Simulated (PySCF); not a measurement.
C2H8O2Si, SMILES CO[SiH2]OC.

The structure is a stationary point at ωB97X-D3(BJ)/def2-SVP. One conformer was computed; it need not be the lowest.

Vertical ionisation energy (IE) and electron affinity (EA) in eV. Rows of orbital energies are one-electron estimates. Where ΔSCF, EOM or ADC give a negative EA the extra electron is unbound and the value depends on the basis.

```csv
level,IE,EA
"−ε(HOMO), −ε(LUMO), B3LYP/def2-TZVP (PySCF)",7.88,-0.45
"−ε(HOMO), −ε(LUMO), PBE/def2-TZVP (PySCF)",6.58,0.16
```
